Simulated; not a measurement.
Question: Name a neutral molecule of Al, C, Cl, N, Si and H with size of the dipole moment (PBE/def2-TZVPP) between 1.35 and 1.65 D and HOMO energy (ωB97M-V/def2-TZVPP) between -10.10 and -9.80 eV (PBE0-D4/def2-TZVP geometry).

Answer: `[NH2][Al]([Cl])[CH2][SiH3]` (1.63 D, -10.10 eV). Other molecules can fit too; these were computed, each in one conformer that needn't be the lowest.

Wall-clock time of a run on this molecule: PBE0-D4/def2-TZVP relaxation, 37 s. It ran on 4 threads of Arm Neoverse V1. Shared host; development build.
